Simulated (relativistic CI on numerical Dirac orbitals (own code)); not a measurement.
## Sensitivity of the levels of Rf LXIX to α and to the nuclear radius

Calculated at this level of theory: Dirac-Coulomb-Breit CI, orbitals from a KLI potential per configuration, derivatives by finite differences, unscaled Slater integrals, QED left out (own radial code, finite nucleus).

Configurations in the expansion (outside the closed core [Ar] 3d10): 4s²4p⁶, 4s²4p⁵4d, 4s²4p⁵4f, 4s4p⁶4d, 4s4p⁶4f, 4p⁶4d², 4p⁵4d³, 4p⁵4d²4f. Double excitations out of closed p, d and f shells are left out; levels of such configurations are missing from the list, as are those of other unlisted configurations, and high levels can miss mixing partners.

With x = (α/α₀)² − 1 an excitation energy changes as ω = ω₀ + qx; K = 2q/ω₀ is the relative enhancement. Terms are leading LS components, so labels can repeat. The field-shift factor is F = δν/δ⟨r²⟩ for the transition from the lowest level.

Lowest level 4s²4p⁶ ¹S0.

```csv
Level,ω₀ (cm⁻¹),q (cm⁻¹),K,F (GHz/fm²)
4s²4p⁵4d ³P°0,2104828,190900,0.181,181
4s²4p⁵4d ³P°1,2185572,205200,0.188,185
4s²4p⁵4d ³F°3,2203418,191400,0.174,175
4s²4p⁵4d ³D°2,2223995,193300,0.174,182
4s²4p⁵4d ³F°4,3074543,1.155e+06,0.751,322
4s²4p⁵4d ¹D°2,3108485,1.157e+06,0.744,335
4s²4p⁵4d ³D°3,3177548,1.157e+06,0.728,339
4s²4p⁵4d ¹P°1,3410647,1.182e+06,0.693,311
4s²4p⁵4f ³D1,5609845,1.2e+06,0.428,411
4s²4p⁵4f ³G4,5682096,1.176e+06,0.414,586
4s²4p⁵4f ³D2,5688406,1.202e+06,0.423,502
4s²4p⁵4f ³F3,5727336,1.18e+06,0.412,583
4s²4p⁵4f ³G5,5939572,1.446e+06,0.487,640
```

At this charge energies of transitions that change n are usually good to better than 1 %, and those within a shell (Δn = 0) to a few per cent.
